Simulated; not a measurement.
Relaxation of C$_{2}$H$_{5}$AlBFO$_{2}$ (12 atoms, charge 0, multiplicity 1), to a largest force component of 0.015 eV/Å in at most 40 steps.

Theory: RKS PBE/6-31G.

```xyz
12
Properties=species:S:1:pos:R:3
B 0.800 -0.716 1.735
C 1.085 0.337 0.531
O 0.215 1.449 0.585
C 1.330 2.171 0.651
F 1.541 3.024 -0.395
Al 1.405 3.224 2.432
O 2.227 1.097 0.683
H 0.580 -1.794 1.490
H 0.698 -0.257 2.877
H 1.086 -0.191 -0.461
H 1.466 2.357 3.806
H 0.523 4.531 2.517
```

Question: Where does it end, and by what steps?

Answer: The run converged. Limits of this set-up: no polarisation functions. After 35 steps the energy has fallen by 3.866 eV; H10 moved furthest, 1.93 Å. Parted: C2–C4, C2–O7, O3–C4. Joined: B1–O7.

```csv
step,energy less start (eV),largest force component (eV/Å),accepted
0,0.0000,7.479,yes
2,-1.5115,0.791,yes
4,-1.5873,0.229,yes
6,-1.6608,0.542,yes
8,-1.7407,0.334,yes
10,-1.7908,0.382,yes
12,-1.8334,0.301,yes
14,-1.9279,0.468,yes
16,-2.0452,0.386,yes
18,-2.2139,0.736,yes
20,-3.0383,1.215,yes
22,-3.4549,1.949,yes
24,-3.7415,0.926,yes
26,-3.8315,0.308,yes
28,-3.8592,0.127,yes
30,-3.8626,0.152,no
32,-3.8660,0.036,yes
34,-3.8662,0.031,yes
35,-3.8663,0.008,yes
```

```xyz
12
Properties=species:S:1:pos:R:3
B 1.219 0.025 1.397
C 0.080 0.348 0.300
O 0.090 1.444 -0.322
C 2.225 2.110 0.992
F 3.046 2.910 0.240
Al 0.964 2.573 2.541
O 2.451 0.840 0.864
H 1.510 -1.102 1.680
H 0.804 0.609 2.474
H -0.755 -0.365 0.109
H 1.818 2.660 3.906
H -0.495 3.179 2.271
```

Whether the end is a true minimum wasn't checked by a vibrational analysis.

Run time: 2.5 min on 1 thread of Intel(R) Xeon(R) Platinum 8488C (Sapphire Rapids), on a shared host, peak memory 0.2 GiB.
